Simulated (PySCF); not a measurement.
These compounds are isomers of formula C5H12Si2.

A. `InChI=1S/C5H12Si2/c6-3-4-7-5-1-2-5/h3-5H,1-2,7H2,6H3/b4-3+`
B. SMILES [SiH3]/C=C(/[SiH3])C1CC1
C. `C#C[C@@H]([SiH3])[C@H](C)[SiH3]`
D. `C(=C(\CC=C)[SiH3])/[SiH3]`

Spectrum 1. $^{1}$H NMR (500 MHz, computed): δ 6.45 (q, 1H), 4.23 (d, 3H), 3.98 (s, 3H), 1.69 (m, 1H), 0.94 (m, 2H), 0.65 (m, 2H). $^{13}$C{$^{1}$H} NMR (computed): δ 172.0 (C), 138.3 (CH), 25.3 (CH), 9.3 (CH2).

Spectrum 2. $^{1}$H NMR (500 MHz, computed): δ 4.07 (d, 3H), 3.97 (d, 3H), 1.76 (m, 1H), 1.72 (m, 1H), 1.25 (m, 1H), 1.19 (m, 3H). $^{13}$C{$^{1}$H} NMR (computed): δ 91.8 (C), 78.6 (CH), 23.9 (CH), 20.1 (CH3), 18.9 (CH).

Spectrum 3. $^{1}$H NMR (500 MHz, computed): δ 7.29 (m, 1H), 7.16 (m, 1H), 4.24 (m, 2H), 4.23 (d, 3H), 0.74 (m, 2H), 0.25 (m, 2H), -0.23 (m, 1H). $^{13}$C{$^{1}$H} NMR (computed): δ 157.8 (CH), 152.9 (CH), 3.2 (CH2), -8.1 (CH).

Spectrum 4. $^{1}$H NMR (500 MHz, computed): δ 6.86 (q, 1H), 6.22 (m, 1H), 5.38 (m, 1H), 5.24 (m, 1H), 4.27 (s, 3H), 4.14 (d, 3H), 3.21 (d, 2H). $^{13}$C{$^{1}$H} NMR (computed): δ 166.9 (C), 144.2 (CH), 141.3 (CH), 120.4 (CH2), 60.3 (CH2).

[PySCF: geometry: GFN2-xTB; GIAO PBE0/pcSseg-1 shieldings; one conformer; isolated molecule; rapidly exchanging positions averaged; non-relativistic]

Chemical shifts δ = σref − σ; $^{1}$H and $^{13}$C against TMS, all at this level. Where no couplings were computed, multiplicities follow the n + 1 count of equivalent neighbours, and m marks all less simple cases (inequivalent or close neighbours, rings, F or P nearby). Shifts are as computed. Against solution values, carbons near 30 ppm lie about +3 ppm off and those near 130 ppm about +5 ppm. Of 1309 compounds with measured shifts, 239 miss one by over three times the rms of a fit or turn the order of signals round; such compounds aren't used in these exercises.

Which spectrum belongs to which compound?

Results:

1–B, 2–C, 3–A, 4–D.

- Spectrum 1 (B): 4 $^{13}$C signals; δC 138.3 is an alkene CH; δC 25.3 is a three-membered-ring carbon.
- Spectrum 2 (C): 5 $^{13}$C signals; δC 91.8 is an alkyne carbon; δC 78.6 is a terminal alkyne carbon.
- Spectrum 3 (A): 4 $^{13}$C signals; δC 157.8 is an alkene CH; δC 152.9 is an alkene CH.
- Spectrum 4 (D): 5 $^{13}$C signals; δC 144.2 is an alkene CH; δC 141.3 is an alkene CH.

Timing: 4 timed runs behind this (PBE0/pcSseg-1 NMR shielding; inputs of 19 atoms) needed 49 to 61 s of wall time each, on one thread of Arm Neoverse N1. The hosts were shared, so the times are rough.
